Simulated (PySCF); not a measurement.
**`C[C@@H](Cl)C[C@H](CF)C(F)F`: 4 charge schemes on one density**

C6H10ClF3.
Structure used (GFN2-xTB), in Å, numbered top down from 1:
```xyz
20
C6H10ClF3 angstrom
C      2.7918    0.3471    0.1866
C      1.4795   -0.1261   -0.4126
Cl     1.6021   -1.8893   -0.7555
C      0.3056    0.1365    0.5237
C     -1.0319   -0.4329    0.0330
C     -1.4313    0.0919   -1.3457
F     -1.3410    1.4631   -1.3796
C     -2.1301   -0.0768    1.0363
F     -1.8278   -0.5334    2.2740
F     -3.2972   -0.6750    0.6931
H      2.9839   -0.1543    1.1322
H      3.6168    0.1399   -0.4904
H      2.7461    1.4199    0.3613
H      1.3170    0.3523   -1.3807
H      0.5249   -0.2940    1.5028
H      0.2104    1.2196    0.6378
H     -0.9713   -1.5239   -0.0251
H     -2.4689   -0.1652   -1.5791
H     -0.7697   -0.2943   -2.1247
H     -2.3141    1.0059    1.1096
```

Density: PBE0/pcSseg-1 (PySCF); schemes: Mulliken, IAO, Hirshfeld and ESP-fitted. One conformer (not necessarily the lowest) at the GFN2-xTB geometry, without solvent, vibrations or thermal averaging.

Q: What partial charge does each atom carry?

A: In e; atoms taken as equivalent share a row and are averaged (×n: the atom named and its like, n in all):

```tsv
atom	environment	Mulliken	IAO	Hirshfeld	ESP-fitted
C1	methyl carbon	-0.173	-0.419	-0.121	-0.557
C2	sp3 C–Cl carbon	-0.347	-0.070	+0.021	+0.088
Cl3	alkyl chlorine	-0.128	-0.138	-0.054	-0.172
C4	chain CH2 carbon	-0.116	-0.266	-0.080	-0.314
C5	sp3 CH carbon	-0.453	-0.161	-0.057	-0.197
C6	sp3 C–F carbon	+0.213	+0.035	+0.023	+0.017
F7	alkyl fluorine	-0.343	-0.334	-0.112	-0.211
C8	CHF2 carbon	+0.608	+0.447	+0.148	+0.431
F9	fluorine of a CF2 group	-0.301	-0.304	-0.098	-0.236
F10	fluorine of a CF2 group	-0.304	-0.307	-0.101	-0.236
H11/H12/H13	methyl hydrogen	+0.127	+0.152	+0.047	+0.173
H14	methine hydrogen	+0.173	+0.154	+0.043	+0.163
H15	methylene hydrogen	+0.149	+0.154	+0.037	+0.159
H16	methylene hydrogen	+0.138	+0.149	+0.042	+0.146
H17	methine hydrogen	+0.156	+0.165	+0.037	+0.156
H18	methylene hydrogen	+0.131	+0.153	+0.045	+0.106
H19	methylene hydrogen	+0.123	+0.145	+0.043	+0.071
H20	methine hydrogen	+0.093	+0.141	+0.045	+0.067
```

Mean size of the charges over all atoms: Mulliken 0.217 e, IAO 0.200 e, ESP-fitted 0.192 e, Hirshfeld 0.062 e. Each set sums to the total charge, 0, to within 0.001 e. The Mulliken scheme gives each basis function's population to the atom it is centred on and halves the overlap population of two atoms between them. The ESP scheme fits charges at the nuclei, held to the total charge, to the electrostatic potential on points at 1.4 to 2.0 times the van der Waals radii.

Lowest charge. The schemes don't all agree: Mulliken C5 (-0.453); IAO C1 (-0.419); Hirshfeld C1 (-0.121); ESP-fitted C1 (-0.557).

Highest charge. All schemes agree: Mulliken C8 (+0.608); IAO C8 (+0.447); Hirshfeld C8 (+0.148); ESP-fitted C8 (+0.431).

Q: How closely do the schemes follow one another over all atoms?

A: Correlation coefficient and root-mean-square difference: IAO with Hirshfeld 0.99, 0.157 e; IAO with ESP-fitted 0.96, 0.067 e; Hirshfeld with ESP-fitted 0.96, 0.161 e; Mulliken with IAO 0.87, 0.124 e; Mulliken with Hirshfeld 0.85, 0.197 e; Mulliken with ESP-fitted 0.77, 0.166 e.

Q: Sum the charges by element, for elements with more than one atom.

A: 
```csv
element,atoms,Mulliken,IAO,Hirshfeld,ESP-fitted
C,6,-0.269,-0.433,-0.067,-0.532
F,3,-0.948,-0.945,-0.311,-0.683
H,10,+1.345,+1.516,+0.432,+1.387
```

These values come from a run that also computed NMR shieldings. The run took 79 s wall on one thread, Arm Neoverse N1, no GPU, shared host.
